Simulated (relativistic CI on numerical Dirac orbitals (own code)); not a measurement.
# Ne²⁺ to Og²⁺: a trend down a group

Computed by Dirac-Coulomb-Breit CI, separate exchange-only KLI orbitals for each configuration, model QED (radiative potential, 1s self-energy scaled to tabulated hydrogen-like ionisation energies), unscaled Slater integrals (own radial code, finite nucleus).

Each species is treated in one configuration, given outside its closed core. Radial values are for the open shell of highest l, unscaled and averaged over j; ζ includes the Breit term. Labels give the leading LS character, summed over repeated terms.

| Ion | Configuration | Its lowest level | LS weight (%) | Next level | E (cm⁻¹) | ⟨r⟩ (bohr) | ⟨r²⟩ (bohr²) | ζ (cm⁻¹) |
| --- | --- | --- | --- | --- | --- | --- | --- | --- |
| Ne²⁺ | 2p4 | 3P_2 | 100 | 3P_1 | 634.89 | 0.8073 | 0.8197 | 588.8 |
| Ar²⁺ | 3p4 | 3P_2 | 100 | 3P_1 | 1117.8 | 1.475 | 2.543 | 1086 |
| Kr²⁺ | 4p4 | 3P_2 | 97 | 3P_1 | 4476 | 1.752 | 3.514 | 4031 |
| Xe²⁺ | 5p4 | 3P_2 | 91 | 3P_0 | 8882.9 | 2.111 | 5.033 | 7941 |
| Rn²⁺ | 6p4 | 3P_2 | 78 | 3P_0 | 12820 | 2.257 | 5.737 | 23610 |
| Og²⁺ | 7p4 | 3P_2 | 71 | 1S_0 | 12965 | 2.42 | 6.639 | 64270 |

With one configuration, terms of near-neutral atoms and ions can be 10 to 25 % off, and close levels can change places.

ζ grows 109-fold down the group, which carries the coupling from LS towards jj.

Timing: 6 timed runs behind this took 0.05 to 0.22 s of wall time each (median 0.09 s), on one thread (processor not recorded).
